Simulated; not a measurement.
**Molecular dynamics of ClH$_{6}$NSSi**

input.yaml

```yaml
crystal:
  periodic: [false, false, false]
  atoms:
    - { symbol: Si, position_ang: [0.228011, 0.029139, 0.083079] }
    - { symbol: "N", position_ang: [-0.073354, -0.236686, 1.923429] }
    - { symbol: H, position_ang: [-1.052504, -0.24814, 2.167012] }
    - { symbol: H, position_ang: [0.382116, 0.4654, 2.488226] }
    - { symbol: Cl, position_ang: [2.104896, 0.766746, -0.195586] }
    - { symbol: H, position_ang: [-0.621476, 1.230683, -0.041596] }
    - { symbol: H, position_ang: [-0.34196, -0.984953, -0.780566] }
    - { symbol: S, position_ang: [1.533792, -2.556176, 0.954695] }
    - { symbol: H, position_ang: [0.578854, -3.399508, 0.561775] }
    - { symbol: H, position_ang: [0.364425, -1.162104, 2.110031] }
basis:
  gaussian: { orbitals: "6-31G*" }
hamiltonian:
  xc: hf
md:
  timestep: 0.5
  n_steps: 200
  ensemble: nve
  temperature: 300.0
  initial_velocities: maxwell_boltzmann
  seed: 7864
```

Run as:

```bash
$ dft run input.yaml --threads 1 --pin off --max-ram 2048MiB --backend cpu --events-out ev --progress --plain --runs-dir out
```

It starts at the highest image of a converged band. Of that band: Neighbouring images differ by up to 1.6 eV, so the band resolves the path poorly. A vibrational analysis at the climbing image gives one clearly imaginary mode, 169i cm⁻¹: a first-order saddle point.

Output, in part (one step line in 4, the closing report, with atoms numbered from 0):

```
md step     0: t =     0.00 fs  T =   300.0 K  F+E_penalty+E_count = -32758.66786318 eV  E_kin = 0.310224 eV  conserved = -32758.35763918 eV  (35 SCF iters)
md step     4: t =     2.00 fs  T =   161.0 K  F+E_penalty+E_count = -32758.52116592 eV  E_kin = 0.166479 eV  conserved = -32758.35468658 eV  (26 SCF iters)
md step     8: t =     4.00 fs  T =   154.0 K  F+E_penalty+E_count = -32758.51461077 eV  E_kin = 0.159281 eV  conserved = -32758.35532965 eV  (26 SCF iters)
md step    12: t =     6.00 fs  T =   205.8 K  F+E_penalty+E_count = -32758.56912465 eV  E_kin = 0.212835 eV  conserved = -32758.35629008 eV  (33 SCF iters)
md step    16: t =     8.00 fs  T =   171.8 K  F+E_penalty+E_count = -32758.53340077 eV  E_kin = 0.177658 eV  conserved = -32758.35574230 eV  (26 SCF iters)
md step    20: t =    10.00 fs  T =   170.9 K  F+E_penalty+E_count = -32758.53237609 eV  E_kin = 0.176740 eV  conserved = -32758.35563613 eV  (33 SCF iters)
md step    24: t =    12.00 fs  T =   178.6 K  F+E_penalty+E_count = -32758.54043949 eV  E_kin = 0.184714 eV  conserved = -32758.35572518 eV  (32 SCF iters)
md step    28: t =    14.00 fs  T =   154.3 K  F+E_penalty+E_count = -32758.51569037 eV  E_kin = 0.159608 eV  conserved = -32758.35608236 eV  (32 SCF iters)
md step    32: t =    16.00 fs  T =   117.9 K  F+E_penalty+E_count = -32758.47619341 eV  E_kin = 0.121950 eV  conserved = -32758.35424386 eV  (26 SCF iters)
md step    36: t =    18.00 fs  T =   255.1 K  F+E_penalty+E_count = -32758.62111694 eV  E_kin = 0.263754 eV  conserved = -32758.35736340 eV  (33 SCF iters)
md step    40: t =    20.00 fs  T =   146.7 K  F+E_penalty+E_count = -32758.50660027 eV  E_kin = 0.151729 eV  conserved = -32758.35487160 eV  (27 SCF iters)
md step    44: t =    22.00 fs  T =   158.2 K  F+E_penalty+E_count = -32758.51928211 eV  E_kin = 0.163549 eV  conserved = -32758.35573308 eV  (32 SCF iters)
md step    48: t =    24.00 fs  T =   176.3 K  F+E_penalty+E_count = -32758.53842325 eV  E_kin = 0.182269 eV  conserved = -32758.35615456 eV  (32 SCF iters)
md step    52: t =    26.00 fs  T =   135.4 K  F+E_penalty+E_count = -32758.49529290 eV  E_kin = 0.139969 eV  conserved = -32758.35532390 eV  (26 SCF iters)
md step    56: t =    28.00 fs  T =   174.8 K  F+E_penalty+E_count = -32758.53649952 eV  E_kin = 0.180723 eV  conserved = -32758.35577674 eV  (33 SCF iters)
md step    60: t =    30.00 fs  T =   177.9 K  F+E_penalty+E_count = -32758.53973493 eV  E_kin = 0.183985 eV  conserved = -32758.35574965 eV  (26 SCF iters)
md step    64: t =    32.00 fs  T =   150.4 K  F+E_penalty+E_count = -32758.51148628 eV  E_kin = 0.155567 eV  conserved = -32758.35591961 eV  (32 SCF iters)
md step    68: t =    34.00 fs  T =   140.0 K  F+E_penalty+E_count = -32758.49968162 eV  E_kin = 0.144795 eV  conserved = -32758.35488680 eV  (25 SCF iters)
md step    72: t =    36.00 fs  T =   233.4 K  F+E_penalty+E_count = -32758.59840605 eV  E_kin = 0.241402 eV  conserved = -32758.35700372 eV  (33 SCF iters)
md step    76: t =    38.00 fs  T =   135.5 K  F+E_penalty+E_count = -32758.49490082 eV  E_kin = 0.140156 eV  conserved = -32758.35474468 eV  (27 SCF iters)
md step    80: t =    40.00 fs  T =   175.6 K  F+E_penalty+E_count = -32758.53725569 eV  E_kin = 0.181626 eV  conserved = -32758.35562982 eV  (27 SCF iters)
md step    84: t =    42.00 fs  T =   203.6 K  F+E_penalty+E_count = -32758.56703709 eV  E_kin = 0.210544 eV  conserved = -32758.35649289 eV  (33 SCF iters)
md step    88: t =    44.00 fs  T =   136.8 K  F+E_penalty+E_count = -32758.49636317 eV  E_kin = 0.141496 eV  conserved = -32758.35486685 eV  (25 SCF iters)
md step    92: t =    46.00 fs  T =   220.3 K  F+E_penalty+E_count = -32758.58417358 eV  E_kin = 0.227775 eV  conserved = -32758.35639849 eV  (32 SCF iters)
md step    96: t =    48.00 fs  T =   208.9 K  F+E_penalty+E_count = -32758.57152882 eV  E_kin = 0.216022 eV  conserved = -32758.35550636 eV  (33 SCF iters)
md step   100: t =    50.00 fs  T =   188.2 K  F+E_penalty+E_count = -32758.55040279 eV  E_kin = 0.194584 eV  conserved = -32758.35581832 eV  (33 SCF iters)
md step   104: t =    52.00 fs  T =   195.1 K  F+E_penalty+E_count = -32758.55651130 eV  E_kin = 0.201716 eV  conserved = -32758.35479575 eV  (27 SCF iters)
md step   108: t =    54.00 fs  T =   290.4 K  F+E_penalty+E_count = -32758.65748085 eV  E_kin = 0.300348 eV  conserved = -32758.35713331 eV  (33 SCF iters)
md step   112: t =    56.00 fs  T =   197.1 K  F+E_penalty+E_count = -32758.55840076 eV  E_kin = 0.203858 eV  conserved = -32758.35454293 eV  (27 SCF iters)
md step   116: t =    58.00 fs  T =   265.7 K  F+E_penalty+E_count = -32758.63108450 eV  E_kin = 0.274786 eV  conserved = -32758.35629881 eV  (33 SCF iters)
md step   120: t =    60.00 fs  T =   251.8 K  F+E_penalty+E_count = -32758.61634448 eV  E_kin = 0.260393 eV  conserved = -32758.35595123 eV  (33 SCF iters)
md step   124: t =    62.00 fs  T =   196.1 K  F+E_penalty+E_count = -32758.55783871 eV  E_kin = 0.202822 eV  conserved = -32758.35501658 eV  (26 SCF iters)
md step   128: t =    64.00 fs  T =   277.8 K  F+E_penalty+E_count = -32758.64331162 eV  E_kin = 0.287298 eV  conserved = -32758.35601356 eV  (33 SCF iters)
md step   132: t =    66.00 fs  T =   291.9 K  F+E_penalty+E_count = -32758.65772380 eV  E_kin = 0.301897 eV  conserved = -32758.35582686 eV  (32 SCF iters)
md step   136: t =    68.00 fs  T =   289.0 K  F+E_penalty+E_count = -32758.65422438 eV  E_kin = 0.298896 eV  conserved = -32758.35532855 eV  (32 SCF iters)
md step   140: t =    70.00 fs  T =   383.2 K  F+E_penalty+E_count = -32758.75154939 eV  E_kin = 0.396215 eV  conserved = -32758.35533408 eV  (32 SCF iters)
md step   144: t =    72.00 fs  T =   565.9 K  F+E_penalty+E_count = -32758.94042021 eV  E_kin = 0.585223 eV  conserved = -32758.35519727 eV  (32 SCF iters)
md step   148: t =    74.00 fs  T =   865.1 K  F+E_penalty+E_count = -32759.25232305 eV  E_kin = 0.894532 eV  conserved = -32758.35779065 eV  (32 SCF iters)
md step   152: t =    76.00 fs  T =   723.3 K  F+E_penalty+E_count = -32759.10786022 eV  E_kin = 0.747916 eV  conserved = -32758.35994458 eV  (33 SCF iters)
md step   156: t =    78.00 fs  T =   796.6 K  F+E_penalty+E_count = -32759.18385016 eV  E_kin = 0.823749 eV  conserved = -32758.36010078 eV  (32 SCF iters)
md step   160: t =    80.00 fs  T =  1086.5 K  F+E_penalty+E_count = -32759.48250378 eV  E_kin = 1.123485 eV  conserved = -32758.35901848 eV  (32 SCF iters)
md step   164: t =    82.00 fs  T =   787.0 K  F+E_penalty+E_count = -32759.16992102 eV  E_kin = 0.813819 eV  conserved = -32758.35610215 eV  (32 SCF iters)
md step   168: t =    84.00 fs  T =   599.6 K  F+E_penalty+E_count = -32758.97386978 eV  E_kin = 0.620078 eV  conserved = -32758.35379207 eV  (33 SCF iters)
md step   172: t =    86.00 fs  T =   946.7 K  F+E_penalty+E_count = -32759.33431587 eV  E_kin = 0.978967 eV  conserved = -32758.35534862 eV  (32 SCF iters)
md step   176: t =    88.00 fs  T =  1405.4 K  F+E_penalty+E_count = -32759.81944460 eV  E_kin = 1.453302 eV  conserved = -32758.36614255 eV  (31 SCF iters)
md step   180: t =    90.00 fs  T =   782.7 K  F+E_penalty+E_count = -32759.15673268 eV  E_kin = 0.809399 eV  conserved = -32758.34733361 eV  (32 SCF iters)
md step   184: t =    92.00 fs  T =  1379.6 K  F+E_penalty+E_count = -32759.79202928 eV  E_kin = 1.426622 eV  conserved = -32758.36540733 eV  (31 SCF iters)
md step   188: t =    94.00 fs  T =  1174.7 K  F+E_penalty+E_count = -32759.57177548 eV  E_kin = 1.214780 eV  conserved = -32758.35699554 eV  (33 SCF iters)
md step   192: t =    96.00 fs  T =   826.4 K  F+E_penalty+E_count = -32759.20802417 eV  E_kin = 0.854525 eV  conserved = -32758.35349891 eV  (33 SCF iters)
md step   196: t =    98.00 fs  T =  1161.1 K  F+E_penalty+E_count = -32759.55595435 eV  E_kin = 1.200700 eV  conserved = -32758.35525448 eV  (33 SCF iters)
md step   200: t =   100.00 fs  T =  1649.5 K  F+E_penalty+E_count = -32760.07219871 eV  E_kin = 1.705694 eV  conserved = -32758.36650503 eV  (34 SCF iters)
Total energy: -32760.07219871 eV, -1203.9104477280 hartree
Atom 0 at     0.067326     0.465517     0.048215 Å, force     0.089440    -0.412281     0.370001 eV/Å
Atom 1 at    -0.058878    -0.108511     1.659640 Å, force     0.715986     1.132496     1.776773 eV/Å
Atom 2 at    -0.892705    -0.500016     2.043147 Å, force    -0.221057    -0.121267    -0.276993 eV/Å
Atom 3 at     0.397465     0.442204     2.409518 Å, force    -0.587357    -0.765949    -1.212417 eV/Å
Atom 4 at     2.056681     0.855383    -0.230594 Å, force     0.313520     0.185649    -0.140408 eV/Å
Atom 5 at    -0.646388     1.684095    -0.259144 Å, force    -0.251906     0.444698    -0.146027 eV/Å
Atom 6 at    -0.346938    -0.621312    -0.815233 Å, force    -0.178574    -0.181157    -0.360953 eV/Å
Atom 7 at     1.687826    -3.090472     1.166911 Å, force    -0.183661    -0.735643    -0.410415 eV/Å
Atom 8 at     0.513754    -3.216680     0.531335 Å, force     0.387187    -0.017361     0.183475 eV/Å
Atom 9 at     1.356669    -1.950087     1.713734 Å, force    -0.083577     0.470816     0.216965 eV/Å
Dipole moment:    -0.791335     0.301923     0.285032 e Å
```

All steps were run. The conserved energy stayed within 1.1 meV per atom of its start (net change -0.89 meV per atom), so the integration is sound. The kinetic energy rose, since the run started high on the potential surface and went downhill. It ends in pieces (ClH4NSi + H2S), so much of that is their flight and rotation, not heat. A run of 0.1 ps of so small a system gives no equilibrium averages. The orbitals stay closed-shell, which can raise the energy where a bond breaks towards radicals; this wasn't checked here.

Between its relaxed ends the band would form Si1–S8, N2–H10 and break Si1–N2, S8–H10. These pairs go: Si1–S8 3.02 → 4.06 Å, N2–H10 1.04 → 2.32 Å, Si1–N2 1.88 → 1.72 Å, S8–H10 2.16 → 1.31 Å. In the last frame they stand as before the step (other bonds may differ from the relaxed reactants and products). It ends as ClH4NSi + H2S. Pairs count as bonded within 1.25 times the sum of covalent radii (0.12 Å more for H–H).

Last frame:

```xyz
10
Properties=species:S:1:pos:R:3
Si 0.067 0.466 0.048
N -0.059 -0.108 1.660
H -0.893 -0.500 2.043
H 0.398 0.442 2.409
Cl 2.057 0.855 -0.231
H -0.646 1.684 -0.259
H -0.347 -0.621 -0.815
S 1.688 -3.091 1.167
H 0.514 -3.217 0.531
H 1.357 -1.950 1.714
```

The run took 6.2 min on 1 thread of Arm Neoverse V2 (shared host), peak memory 0.16 GiB.
